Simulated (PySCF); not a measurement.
Ligands exchanged one at a time, B CH3-NH2. Isolated molecules, 0 K electronic values unless said otherwise. Strings in code marks are SMILES.

The dipole moment from two functionals at the same geometries (B3LYP-D3(BJ)/def2-TZVP), both in PySCF: PBE-D3(BJ)/def2-TZVP and B3LYP-D3(BJ)/def2-TZVP. B3LYP has the VWN-RPA correlation part, as in Gaussian. 

| species | PBE-D3(BJ)/def2-TZVP (D) |
|---|---|
| 0 of 3 CH3 replaced by NH2 | 0.03 |
| 1 of 3 CH3 replaced by NH2 | 1.32 |
| 2 of 3 CH3 replaced by NH2 (`B(C)(N)N`) | 1.14 |
| 3 of 3 CH3 replaced by NH2 | 0.02 |

Problem. What does B3LYP-D3(BJ)/def2-TZVP give for each?

Solution. 
- 0 of 3 CH3 replaced by NH2: 0.02
- 1 of 3 CH3 replaced by NH2: 1.28
- 2 of 3 CH3 replaced by NH2 (`B(C)(N)N`): 1.10
- 3 of 3 CH3 replaced by NH2: 0.03
With three like ligands in a symmetric planar arrangement the dipole is zero, so the 0.02 to 0.03 D of the first and last species only reflects slightly asymmetric geometries, and the order of the two functionals there means nothing.
Over these rows, drawn at random from the members with no instability flagged (it was tested for open shells, ions and some series alone), PBE minus B3LYP-D3(BJ), from unrounded values: mean +0.02 D, from 0.00 D to +0.04 D.
